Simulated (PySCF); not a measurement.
# Which determinant of AtCl⁺ lies lowest?

Unrestricted PBE0; PySCF, scalar-relativistic core potentials, basis sets At cc-pVDZ-PP with ECP60, Cl cc-pV(D+d)Z. Outer shells of the fragments: At+ 5d10 6s2 6p4; Cl 3s2 3p5.

Followed along the bond (rough minima from three points):

```json
{"2Ms+1": "2", "unpaired": "π ↑", "⟨S²⟩ at the start": "0.75", "R at minimum (Å)": "2.37", "Te (eV)": "0.00"}
{"2Ms+1": "4", "unpaired": "σ ↑, π ↑↑", "⟨S²⟩ at the start": "3.75", "R at minimum (Å)": "none in the scan", "Te (eV)": "≤ 1.25"}
```

Solutions found at the starting distance of 2.495 Å, counted from the lowest of them; the search is not exhaustive and high or unbound solutions are not listed, so other states can lie among these:

| 2Ms+1 | unpaired | term | E (eV) | ⟨S²⟩ | ⟨Lz²⟩ | μ (D) |
| --- | --- | --- | --- | --- | --- | --- |
| 2 | π ↑ | ²Π | 0.00 | 0.75 | 1.00 | -0.61 |
| 4 | σ ↑, π ↑↑ | ⁴Σ⁻ | 1.23 | 3.75 | 0.00 | -0.36 |
| 2 | σ ↓, π ↑↑ | mixed | 1.73 | 1.76 | 0.00 | -0.26 |
| 2 | σ ↑, π ↑↓ | mixed | 1.74 | 1.76 | 2.01 | -0.15 |
| 2 | σ ↑ | mixed | 2.53 | 0.75 | 2.00 | 0.09 |
| 4 | σ ↑, π ↑↑ | mixed | 2.74 | 3.75 | 2.01 | 2.30 |
| 4 | σ ↑↑, π ↑ | ⁴Π | 4.14 | 3.75 | 1.00 | 0.89 |
| 2 | π ↑ | ²Π | 4.97 | 0.76 | 1.04 | 0.41 |

A term symbol is given only where ⟨S²⟩ and ⟨Lz²⟩ are close to those of a pure state; real π, δ and φ orbitals otherwise mix terms. A positive dipole points towards Cl; it is taken about the centre of mass and depends on that origin.

Spin–orbit coupling is left out, which matters for elements this heavy, above all for dissociation energies. Counting both spins, an empty level lies below a filled one in some of these solutions, because spin and occupation are held.

The PySCF run behind this (2 atoms in its input) took 9.7 s of wall time on one thread (processor not recorded).
